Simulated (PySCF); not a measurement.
C$_{4}$H$_{9}$O, charge -1, singlet, geometry from GFN2-xTB (a state made from the parent by changing its charge).

PySCF was given this input:
```python
from pyscf import gto, scf, mp

mol = gto.M(
    atom='''
C     2.332188   -0.102224    0.030007
C     0.870629   -0.440326   -0.248995
C    -0.058866    0.758330   -0.162425
C    -1.563589    0.264713   -0.208188
O    -1.904385   -0.581487    0.711625
H     2.700374    0.631651   -0.688668
H     2.440838    0.319133    1.028525
H     2.962160   -0.991019   -0.037132
H     0.501031   -1.168336    0.476973
H     0.784252   -0.890412   -1.243046
H     0.098950    1.271254    0.790926
H     0.134277    1.469103   -0.976678
H    -2.173948    1.249276   -0.213414
H    -1.695027   -0.121713   -1.292883
''',
    basis='pcseg-0',
    charge=-1,
    spin=0,
    verbose=4,
)

mf = scf.RHF(mol)
mf.kernel()

pt = mp.MP2(mf, frozen=5)
pt.kernel()
print('E(MP2) = %.10f' % pt.e_tot)
```

Q: Estimate the SCF-reference HOMO energy that MP2/pcseg-0 (PySCF) returns for this input.

A: -2.24 eV

Q: What number of basis functions does MP2/pcseg-0 give?

A: 63

Q: Predict the nuclear repulsion energy from MP2/pcseg-0.

A: 179.1807 Eh

Q: Give the total energy at the level MP2/pcseg-0.

A: -231.3175 Eh

Q: Give the SCF-reference HOMO-LUMO gap at the level MP2/pcseg-0.

A: 11.41 eV
